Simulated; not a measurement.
Computed with an electronic-structure code on PBE0-D4/def2-TZVP structures; ΔE is electronic, products minus reactants. CBS: MP2 limit from def2 TZ/QZ plus the TZ coupled-cluster correction, frozen cores. This one scheme is used for every species. DFT in def2-TZVPP. B3LYP here is the variant with VWN-RPA as its local correlation; programs differ in this. One conformer a species, not always the lowest.

Reaction (substitution at a C–S bond): `CCSBF` + `S[SiH2]Cl` → `CCS[SiH2]Cl` + `FBS`

Q: Is it downhill or uphill in electronic energy at CCSD(T)/CBS, and by how much? (Best estimate.)

A: Computed: Nearly level: ΔE = +0.6 kJ/mol.

Q: What do these levels give: PBE0-D4, B3LYP-D4, PBE0, CCSD(T)/def2-TZVPP, SCS-MP2/def2-QZVPP, CCSD/CBS(def2)? (Best estimate.)

A: the program gave: PBE0-D4 0.6, B3LYP-D4 -0.6, PBE0 3.5, CCSD(T)/def2-TZVPP 1.4, SCS-MP2/def2-QZVPP 1.1, CCSD/CBS(def2) 1.2 kJ/mol.

Largest T1 diagnostic among the species: 0.014.

The D4 term adds −5.0 kJ/mol with B3LYP and −3.0 kJ/mol with PBE0; it sums over pairs of atoms, weighted by their polarisabilities, and B3LYP, whose exchange is more repulsive, gets the larger term.

Wall-clock times of runs on species here (5 to 12 atoms): PBE0-D4/def2-TZVPP single point (4 runs), 0.65 to 4.3 s each on 2 to 4 threads; CCSD(T)/def2-QZVPP single point, 3.1 min on 2 threads. They ran on Arm Neoverse V1 or Arm Neoverse V2 (where recorded). Some hosts were shared, and the program was a development build.
